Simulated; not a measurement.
Reactions of C₃H₁₀N₂ (`CC(N)CN`).

Isolated molecules relaxed with PBE0-D4/def2-TZVP; ΔE leaves out vibrations. CCSD(T)/CBS adds triple-zeta CCSD(T) − MP2 to the extrapolated MP2 energy (def2 sets, frozen cores). This one scheme is used for every species. Functionals use def2-TZVPP. Triplets are unrestricted, without spin–orbit coupling. For Ge outer-core shells are correlated without core-valence functions, which leaves a few kJ/mol of doubt a bond. Scalar relativity is left out up to krypton. One conformer a species, not always the lowest.

```
                                            reaction  CCSD(T)/CBS(def2) (kJ/mol)
                   `CC(N)CN` + CH₄ → `CC(C)CN` + NH₃                         -19
                  `CC(N)CN` + CH₃SH → `CSCN` + `CCN`                           9
                   `CC(N)CN` + NH₃ → `NCC(N)N` + CH₄                          12
                 `CC(N)CN` + H₂S → `CC(N)S` + CH₃NH₂                           ?
                     `CC(N)CN` + H₂ → `CC(C)N` + NH₃                         -94
         `CC(N)CN` + `N[SiH3]` → `NCN[SiH3]` + `CCN`                          36
              `CC(N)CN` → `[CH2]` (triplet) + `NCCN`                         450
                   `CC(N)CN` + CH₄ → `CCC(C)N` + NH₃                         -24
`CC(N)CN` + `B[NH][GeH3]` → `B[N](C)[GeH3]` + `NCCN`                           ?
            `CC(N)CN` → `[CH2]` (triplet) + `CC(N)N`                           ?
```

Question: Fill in the missing values. (Estimate.)

Answer: Computed: `CC(N)CN` + H₂S → `CC(N)S` + CH₃NH₂: +26.2 kJ/mol; `CC(N)CN` + `B[NH][GeH3]` → `B[N](C)[GeH3]` + `NCCN`: +44.9 kJ/mol; `CC(N)CN` → `[CH2]` (triplet) + `CC(N)N`: +423.5 kJ/mol.

Largest T1 diagnostic: 0.013, for `B[N](C)[GeH3]`.

Wall times of runs on species here (2 to 16 atoms): PBE0-D4/def2-TZVPP single point (21 runs), 0.05 to 4.4 s each on 2 to 4 threads; CCSD(T)/def2-TZVPP single point (21 runs), 0.1 s to 16 min each on 2 to 4 threads, plus one NVIDIA H100 GPU for one of the runs. They ran on various AMD EPYC, Arm Neoverse and Intel Xeon processors (where recorded). Some hosts and some GPUs were shared with other jobs. The program was a development build.
